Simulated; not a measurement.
Reactions of `OCC[SiH2]O`.

Isolated molecules relaxed with PBE0-D4/def2-TZVP; ΔE leaves out vibrations. CBS: MP2 limit from def2 TZ/QZ plus the TZ coupled-cluster correction, frozen cores. This one scheme is used for every species. Functionals use def2-TZVPP. B3LYP here is the variant with VWN-RPA as its local correlation; programs differ in this. For As, Br outer-core shells are correlated without core-valence functions, which leaves a few kJ/mol of doubt a bond. Scalar relativity is left out up to krypton. Each species was taken in one conformer, which may not be the lowest.

```tsv
reaction	ωB97M-V (kJ/mol)	B3LYP-D4 (kJ/mol)
`OCC[SiH2]O` + `[SiH3]S` → `OCC[SiH2]S` + `O[SiH3]`	8	8
`OCC[SiH2]O` + `OC[Si](O)(O)O` → `O[SiH2]C[Si](O)(O)O` + `OCCO`	-54	-51
`OCC[SiH2]O` + `N[AsH2]` → `OCN[AsH2]` + `C[SiH2]O`	9	6
`OCC[SiH2]O` + `BOC[SiH2]C` → `C[SiH2]C[SiH2]O` + `BOCCO`	-22	-20
`OCC[SiH2]O` → `C[Si](C)(O)O`	-246	-242
`OCC[SiH2]O` + `COC(O)C=O` → `O=CC(O)[SiH2]O` + `COCCO`	32	26
`OCC[SiH2]O` + `CN(C)C` → `CN(C)[SiH2]O` + `CCCO`	-73	-75
`OCC[SiH2]O` + `[SiH3]CS` → `O[SiH2]SC[SiH3]` + `CCO`	-52	-56
`OCC[SiH2]O` + `CN[SiH3]` → `CN([SiH3])[SiH2]O` + `CCO`	-64	-67
`OCC[SiH2]O` + HBr → `O[SiH2]CBr` + CH₃OH	38	34
```

**Question.** Give the CCSD(T)/CBS values in the same order. (Estimate.)

**Answer.** The program gave: 7, -55, 8, -25, -247, 32, -75, -55, -68, 34 kJ/mol.

Largest T1 diagnostic: 0.014, for `O=CC(O)[SiH2]O`.

Wall-clock times of runs on species here (2 to 15 atoms): PBE0-D4/def2-TZVPP single point (28 runs), 0.5 to 10 s each on 2 to 4 threads, plus one NVIDIA H100 GPU for 3 of the runs; PBE0-D4/def2-TZVP vibrational analysis (15 runs), 3.5 s to 4 min each on 2 to 4 threads. They ran on various AMD EPYC, Arm Neoverse and Intel Xeon processors (where recorded). Some hosts and some GPUs were shared, so the times are rough. The program was a development build.
